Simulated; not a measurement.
Consider the ligand exchange at a Zn–S bond: `B[S][ZnH]` + `BNC` → `B[N](C)[ZnH]` + `BS`.

Gas-phase electronic energies from the program, PBE0-D4/def2-TZVP geometries. CBS: MP2 limit from def2 TZ/QZ plus the TZ coupled-cluster correction, frozen cores. This one scheme is used for every species. Functionals use def2-TZVPP. Scalar relativity is left out up to krypton.

`B[S][ZnH]`:

Cartesian coordinates in Å:
```
B -0.995 -0.097 -0.619
S 0.535 0.489 -1.304
Zn 1.455 0.207 0.660
H -1.958 -0.162 -1.321
H -1.091 -0.432 0.535
H 2.055 -0.005 2.050
```

`BNC`:

```xyz
9

B    -0.671   -0.533   -1.118
N     0.390   -0.149   -0.318
C     0.316    0.468    0.985
H    -1.788   -0.353   -0.724
H    -0.441   -1.034   -2.180
H     1.332   -0.299   -0.646
H    -0.731    0.591    1.260
H     0.802   -0.147    1.749
H     0.791    1.454    0.991
```

`B[N](C)[ZnH]`:

```xyz
10

B    -0.661    0.567    1.085
N    -0.067   -0.045   -0.006
C     1.243    0.316   -0.501
Zn   -1.226   -1.336   -0.648
H    -1.765    0.187    1.417
H    -0.120    1.450    1.698
H     1.670    1.118    0.108
H     1.933   -0.534   -0.472
H     1.199    0.666   -1.537
H    -2.206   -2.388   -1.145
```

`BS`:

Z-matrix (Å, degrees):
```
B
S 1 1.765
H 1 1.192 2 115.8
H 1 1.190 2 121.4 3 -180.0
H 2 1.344 1 99.2 3 180.0
```

(1) Is it downhill or uphill in electronic energy at CCSD(T)/CBS, and by how much? (Best estimate.)

(2) What do these levels give: ωB97M-V, B2PLYP, PBE, SCS-MP2/def2-TZVPP, CCSD/def2-TZVPP, MP2/def2-QZVPP? (Best estimate.)

Largest T1 diagnostic among the species: 0.017.

Results:

(1) The program gave: Uphill: ΔE = +18.0 kcal/mol.

(2) Computed: ωB97M-V 18.3, B2PLYP 17.3, PBE 18.1, SCS-MP2/def2-TZVPP 16.1, CCSD/def2-TZVPP 16.7, MP2/def2-QZVPP 17.3 kcal/mol.

In def2-TZVPP, CCSD(T) changes the Hartree–Fock value by −4.4 kcal/mol (the triples alone add −0.4 kcal/mol) and MP2 changes it by −4.4 kcal/mol. From PBE to PBE0 (25 % exact exchange), in def2-TZVPP and without D4, ΔE moves by +1.2 kcal/mol.

Wall times of runs on species here (5 to 10 atoms): PBE0-D4/def2-TZVPP single point (4 runs), 0.55 to 2.5 s each; B97M-V/def2-TZVPP single point (3 runs), 1.9 to 6.5 s each; wB97M-V/def2-TZVPP single point (4 runs), 2.1 to 8.5 s each; CCSD(T)/def2-TZVPP single point (2 runs), 1.5 to 10 s each; PBE0-D4/def2-TZVP relaxation (4 runs), 4.1 to 28 s each; PBE0-D4/def2-TZVP vibrational analysis (3 runs), 8 to 59 s each. They ran on 2 to 4 threads of various AMD EPYC and Arm Neoverse processors. The hosts were shared, so the times are rough. The program was a development build.
